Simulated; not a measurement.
Reactions of BH₅O₂SSi, SMILES `OB(S)O[SiH3]`.

Program: an electronic-structure code. Geometries: PBE0-D4/def2-TZVP. ΔE: electronic, gas phase. CCSD(T)/CBS adds triple-zeta CCSD(T) − MP2 to the extrapolated MP2 energy (def2 sets, frozen cores). This one scheme is used for every species. No spin–orbit coupling; open shells (•) take unrestricted orbitals. For Se outer-core shells are correlated without core-valence functions, which leaves a few kJ/mol of doubt a bond. Scalar relativity is left out up to krypton. Each species was taken in one conformer, which may not be the lowest.

```json
{"reaction": "`OB(S)O[SiH3]` → `O[B]O[SiH3]`• + `[SH]`•", "MP2/CBS(def2) (kJ/mol)": "463", "HF/CBS(def2) (kJ/mol)": "318", "CCSD(T)/CBS(def2) (kJ/mol)": "448"}
{"reaction": "`OB(S)O[SiH3]` + CH₃OH → `COB(O)O[SiH3]` + H₂S", "MP2/CBS(def2) (kJ/mol)": "-58", "HF/CBS(def2) (kJ/mol)": "-79", "CCSD(T)/CBS(def2) (kJ/mol)": "-63"}
{"reaction": "`OB(S)O[SiH3]` → `BO[SiH](O)S`", "MP2/CBS(def2) (kJ/mol)": "16", "HF/CBS(def2) (kJ/mol)": "18", "CCSD(T)/CBS(def2) (kJ/mol)": "19"}
{"reaction": "`OB(S)O[SiH3]` → `OB(O)S` + `[SiH2]`", "MP2/CBS(def2) (kJ/mol)": "345", "HF/CBS(def2) (kJ/mol)": "321", "CCSD(T)/CBS(def2) (kJ/mol)": "323"}
{"reaction": "`OB(S)O[SiH3]` + H₂O → `OB(O)O[SiH3]` + H₂S", "MP2/CBS(def2) (kJ/mol)": "-65", "HF/CBS(def2) (kJ/mol)": "-97", "CCSD(T)/CBS(def2) (kJ/mol)": "-70"}
{"reaction": "`OB(S)O[SiH3]` + CH₃OH → `COB(O)S` + `O[SiH3]`", "MP2/CBS(def2) (kJ/mol)": "-10", "HF/CBS(def2) (kJ/mol)": "-4", "CCSD(T)/CBS(def2) (kJ/mol)": "-8"}
{"reaction": "`OB(S)O[SiH3]` + `O[SiH2]O` → `O[SiH](O)[SiH3]` + `OB(O)S`", "MP2/CBS(def2) (kJ/mol)": "107", "HF/CBS(def2) (kJ/mol)": "122", "CCSD(T)/CBS(def2) (kJ/mol)": "98"}
{"reaction": "`OB(S)O[SiH3]` + `[SiH3]C=[Se]` → `[SiH3]C([SiH3])=[Se]` + `OB(O)S`", "MP2/CBS(def2) (kJ/mol)": "79", "HF/CBS(def2) (kJ/mol)": "106", "CCSD(T)/CBS(def2) (kJ/mol)": "81"}
{"reaction": "`OB(S)O[SiH3]` + `CNCO` → `CN([SiH3])CO` + `OB(O)S`", "MP2/CBS(def2) (kJ/mol)": "38", "HF/CBS(def2) (kJ/mol)": "57", "CCSD(T)/CBS(def2) (kJ/mol)": "40"}
{"reaction": "`OB(S)O[SiH3]` + H₂O → `OB(O)S` + `O[SiH3]`", "MP2/CBS(def2) (kJ/mol)": "7", "HF/CBS(def2) (kJ/mol)": "-1", "CCSD(T)/CBS(def2) (kJ/mol)": "6"}
```

Largest T1 diagnostic: 0.015, for `O[B]O[SiH3]`•.

Wall times of runs on species here (2 to 14 atoms): PBE0-D4/def2-TZVP relaxation (19 runs), 0.6 to 76 s each on 2 to 4 threads, plus one NVIDIA H100 GPU for 4 of the runs; PBE0-D4/def2-TZVP vibrational analysis (17 runs), 0.8 s to 2.8 min each on 2 to 4 threads, plus one NVIDIA H100 GPU for 2 of the runs. They ran on various AMD EPYC, Arm Neoverse and Intel Xeon processors (where recorded). Some hosts and some GPUs were shared, so the times are rough. The program was a development build.
